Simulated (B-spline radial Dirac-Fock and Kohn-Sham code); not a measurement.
**Rf⁴⁺: photoemission with 134 eV photons**

System: the Rf⁴⁺ ion, configuration 1s2 2s2 2p6 3s2 3p6 3d10 4s2 4p6 4d10 4f14 5s2 5p6 5d10 5f14 6s2 6p6 (predicted ground configuration).

These are calculated numbers from an atomic code on a B-spline grid; the model is Dirac-Hartree-Slater photoionisation with all multipoles and Dirac-Fock thresholds. The asymmetry parameter β is from the dipole term alone. Kinetic energies are from the vacuum level.

```
subshell  electrons  binding (eV)  kinetic (eV)  σ (kb)      β
   5f5/2          6         64.12         69.88    7720   0.41
   5f7/2          8         61.22         72.78       ?      ?
      6s          2         127.0          7.00     121  -0.64
   6p1/2          2         95.22         38.78     385   1.78
   6p3/2          4         72.73         61.27     212   0.19
```

Problem. What are σ and β for 5f7/2?

Solution. σ = 9430 kb, the largest of all subshells and 53 % of the total, and β = 0.46.

At such low photon energies correlation between channels can change these cross sections by tens of per cent.

Run: 8.8 s of CPU time on 1 thread of AMD EPYC 7R43 64-Core Processor (shared host), peak memory 0.50 GiB.
